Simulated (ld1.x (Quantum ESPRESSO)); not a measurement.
## Pseudopotential generation for zirconium: TM, PBE, scalar-relativistic.

ld1.x (Quantum ESPRESSO) 7.5 input, shortened:

```
&input
   title='Zr', zed=40., rel=1, dft='PBE', iswitch=3,
   config='[Kr] 4d2 5s1.75 5p0.25'
 /
 &inputp
   pseudotype=2, tm=.true., lloc=-2, rcloc=1.80,
   nlcc=.true., new_core_ps=.true., rcore=1.15
 /
3
5S  1  0   1.75   0.00  3.45  3.45  0.0
4P  2  1   6.00   0.00  1.65  1.65  0.0
4D  3  2   2.00   0.00  2.25  2.25  0.0
 &test
   configts(1)='4p6 4d2 5s1.75 5p0.25'
 /
```

Occupied shells without a wave of their own: 5p. They enter only through the test configuration that unscreens the potential, and ld1.x also counts them in the model core charge.

All-electron outer shells of the reference configuration (PBE, scalar-relativistic, ld1.x):

| shell | level (eV) | outermost node (bohr) | outermost maximum (bohr) |
| --- | --- | --- | --- |
| 3d | -175.03 | – | 0.35 |
| 4s | -54.83 | 0.55 | 1.08 |
| 4p | -32.78 | 0.56 | 1.17 |
| 5s | -4.63 | 1.47 | 3.15 |
| 4d | -3.87 | 0.58 | 1.59 |
| 5p | -1.63 | 1.70 | 4.10 |

Task: Estimate the cutoffs (Ry, on a coarse ladder) from which the occupation-weighted sum of valence levels, in a spherical-Bessel basis at the reference potential, stays within 10 and 1 mRy of its value at 400 Ry.

Result: 40 Ry and 70 Ry.

Task: What does a ghost test show?

Result: Ghost state, extra bound levels that the all-electron valence spectrum of the same l lacks: s at -19.5 eV. A true bound ghost makes a file unfit for plane-wave use.

Task: Which valence shell sets the plane-wave cutoff?

Result: 4p: its level needs 45 Ry to come within 1 mRy, against 30 Ry for 4d.

Task: Tests: 4p6 4d2 5s2 5p0; 4p6 4d2 5s1 5p0; 4p6 4d2 5s0 5p0; 4p6 4d2 5s1.5 5p0; 4p6 4d1 5s0 5p0; 4p6 4d1 5s2 5p1; 4p6 4d0 5s0 5p0. Which has the largest error in its energy relative to the reference configuration, and how large is it?

Result: 4p6 4d0 5s0 5p0, with -161 meV (all-electron minus pseudo) on +76.18 eV.

ld1.x takes every shell without a wave as core, so the model core holds the 5p electrons as well and exchange and correlation see them twice. This cancels in the reference configuration, but the file is broken for other ones, and its errors say nothing about a proper core correction.

The run behind this needed 4.1 s (wall time) on one thread (processor not recorded).
